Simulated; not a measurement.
Pu3+, configuration [Rn] 5f5.

Method: scalar-relativistic Kohn-Sham, BLYP, spin-unpolarised, spherical densities, finite nucleus; Fermi nuclear charge, rms radius 5.8948 fm; computed with a radial shooting solver on a logarithmic mesh with Libxc functionals.

Energy parts (Ry):
total: -59097.9681
kinetic: 70037.7321
electron-nucleus: -149911.4379
Hartree: 21757.6924
exchange-correlation: -981.9547

Orbitals (lengths in bohr, moments of r in powers of bohr; r(max) is where P^2 peaks):
orbital  occ.  eigenvalue (Ry)    r(max)
1s          2        -8982.411  0.007817
2s          2        -1695.179   0.04673
2p          6        -1399.077   0.04016
3s          2        -432.4397    0.1324
3p          6        -350.6286    0.1357
3d         10        -281.7100    0.1110
4s          2        -112.9738    0.2945
4p          6        -86.25677    0.3157
4d         10        -60.09107    0.3185
4f         14        -32.65254    0.2755
5s          2        -26.78187    0.6084
5p          6        -18.41675    0.6768
5d         10         -9.80038    0.7620
6s          2         -5.51700     1.286
6p          6         -3.49316     1.537
5f          5         -2.06878    0.9800
7s          0         -1.67747     2.967
6d          0         -1.67457     2.130

The highest occupied level is 5f at -28.147 eV. For comparison, the ionisation energy in NIST's Atomic Spectra Database is 35.0 eV (semi-empirical). In exact Kohn-Sham theory the highest level is minus the ionisation energy, but local and semilocal functionals leave it too shallow, through self-interaction and a potential that decays too fast; potentials with the right tail come closer. Summed over all electrons, <r^2> = 51.45 bohr^2, which gives a Langevin (diamagnetic) susceptibility term of -40.8 x 10^-6 cm^3/mol. The electron density at the nucleus is 8.029e+06 e/bohr^3 (large components only). The density falls to 0.001 e/bohr^3 at r = 3.54 bohr.

Beside tabulated values, note that spin-unpolarised runs miss the spin-polarisation part of the exchange energy of open shells, and scalar-relativistic runs lack spin-orbit coupling.

Run time: the calculation behind this took 0.24 s on one thread (processor not recorded).
